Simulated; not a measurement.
Results of a calculation; reference values are marked as such.
Neutral thorium inside a hard spherical wall (all orbitals vanish at R), configuration held at [Rn] 6d2 7s2 and not refilled when levels cross. Level of theory: scalar-relativistic Kohn-Sham, PBE, spin-polarised, spherical densities, finite nucleus; open shells are filled with parallel spins first (spin-orbit coupling, left out, can overturn this in heavy ions); Fermi nuclear charge, rms radius 5.7848 fm (a radial shooting solver on a logarithmic mesh with Libxc functionals). Eigenvalues in eV for spin up, with the zero of energy where the potential of the charges vanishes at infinity; a dash marks a level that is unbound or too diffuse for the functional's potential to be trusted. A positive occupied level is held by the wall or, in an anion where self-interaction has pushed it up, behind a barrier. The pressure on the wall is -dE/dV.

R (bohr)  E (hartree)  kinetic (hartree)    e(6s)    e(6p)   e(7s)   e(6d)  e(7p, empty)  e(7d, empty)  pressure (GPa)
free      -26433.4812          30776.965  -45.885  -23.567  -4.699  -3.458        -1.390             -               0
20        -26433.4812          30776.965  -45.885  -23.567  -4.699  -3.458        -1.389             -        < 0.0001
12        -26433.4809          30776.969  -45.859  -23.541  -4.679  -3.436        -1.302         1.719         0.00536
7         -26433.4273          30777.311  -44.458  -22.208  -3.418  -2.254         1.192         8.722            2.62
6         -26433.3307          30777.795  -43.071  -20.926  -1.793  -0.988         3.969        14.229            10.2
5         -26433.0406          30779.092  -40.455  -18.557   2.237   1.730        10.397        25.155            46.1
4         -26432.0171          30783.439  -34.963  -13.442  13.900   8.615        27.297        49.833             279
3.5       -26430.5735          30789.327  -29.683   -8.046  27.958  16.379        46.012        74.669             802
2.5       -26418.7486          30832.141   -2.448   24.854  115.65  63.982        151.71        202.02           10100
2         -26393.7587          30914.731   44.183   84.366  257.14  143.84        312.23        382.04           50200
1.5       -26301.3424          31193.636   208.53   283.08  659.10  379.02        750.48        847.63          369000

Run times: 11 timed runs behind this took 0.43 to 0.53 s of wall time each (median 0.46 s), on one thread (processor not recorded).
